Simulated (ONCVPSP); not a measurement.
# radon: ONCV pseudisation with PBE, scalar-relativistic reference atom.

```json
{"Element": "Rn (Z = 86)", "Generator": "ONCVPSP 4.0.1", "Type": "optimised norm-conserving Vanderbilt (ONCV)", "Functional": "PBE", "Relativity": "scalar-relativistic", "Frozen core": "[Xe] 4f14 5d10", "Valence charge": "8", "Reference configuration": "6s2 6p6", "Partial waves": "6s: rc 1.50 bohr, ncon 4, nbas 9, qcut 5.3 1/bohr, 2 projectors, debl 2.1 Ha; 6p: rc 1.70 bohr, ncon 5, nbas 8, qcut 5.8 1/bohr, 1 projector", "Local potential": "polynomial inside 1.10 bohr (lpopt 5, dvloc0 1 Ha)", "Core correction": "Teter function, fcfact 4.75, rcfact 1.3"}
```

All-electron outer shells of the reference configuration (PBE, scalar-relativistic, ld1.x):

```json
{"shell": "5p", "level (eV)": "-127.78", "outermost node (bohr)": "0.45", "outermost maximum (bohr)": "0.81"}
{"shell": "5d", "level (eV)": "-46.27", "outermost node (bohr)": "0.48", "outermost maximum (bohr)": "0.94"}
{"shell": "6s", "level (eV)": "-21.88", "outermost node (bohr)": "0.90", "outermost maximum (bohr)": "1.64"}
{"shell": "6p", "level (eV)": "-7.71", "outermost node (bohr)": "1.04", "outermost maximum (bohr)": "2.06"}
```

**Question.** Does this generation succeed?

**Answer.** No. ONCVPSP 4.0.1 stopped with "ERROR pspot: first pseudo wave function has node, program will stop": the optimised pseudo-wave of the first projector has a node, so the radial equation cannot be inverted for a potential. It happened in the s channel.

Time and hardware: the ONCVPSP run behind this lasted 0.43 s of wall time on one thread (processor not recorded).
